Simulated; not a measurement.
Values are calculated unless marked as measured or tabulated.
Task: Species: Po+. Configuration: [Hg] 6p2 6f1 (not the ground configuration). Level of theory: scalar-relativistic Kohn-Sham, PBEsol, spin-polarised, spherical densities, point nucleus; open shells are filled with parallel spins first (spin-orbit coupling, left out, can overturn this in heavy ions) (a radial shooting solver on a logarithmic mesh with Libxc functionals). Some entries of the table are withheld. Estimate them.

orbital  occ.  eigenvalue (hartree)  <1/r> (bohr^-1)  <r^2> (bohr^2)
1s up       1             -3427.771            105.4       0.0003353
1s down     1             -3427.769            105.4       0.0003353
2s up       1             -619.1166            24.75        0.005072
2s down     1             -619.1161            24.75        0.005072
2p up       3             -528.0936            21.54        0.004360
2p down     3             -528.0927            21.54        0.004360
3s up       1             -150.6779            9.166         0.03258
3s down     1             -150.6771            9.166         0.03258
3p up       3             -124.7752            8.239         0.03397
3p down     3             -124.7743            8.239         0.03397
3d up       5             -99.19507            7.717         0.02815
3d down     5             -99.19420            7.717         0.02815
4s up       1             -35.45978            3.960          0.1545
4s down     1             -35.45839            3.960          0.1545
4p up       3             -26.97692            3.545          0.1777
4p down     3             -26.97542            3.545          0.1777
4d up       5             -17.41931            3.193          0.1980
4d down     5             -17.41763            3.193          0.1980
4f up       7              -6.92488            2.814          0.2191
4f down     7              -6.92299            2.814          0.2190
5s up       1              -6.87747            1.695          0.7324
5s down     1              -6.87353            1.695          0.7323
5p up       3              -4.45994            1.455          0.9545
5p down     3              -4.45571            1.456          0.9527
5d up       5              -1.77888              (1)           1.584
5d down     5              -1.76736              (2)           1.558
6s up       1              -1.16116           0.6473           4.399
6s down     1              -1.10630           0.6571           4.315
6p up       2              -0.69660           0.5080           6.916
6f up       1              -0.07484           0.1263           172.0

Result: 
(1) 5d up <1/r> (bohr^-1): 1.119
(2) 5d down <1/r> (bohr^-1): 1.125

Time and hardware: the run behind this needed 0.55 s on one thread (processor not recorded).
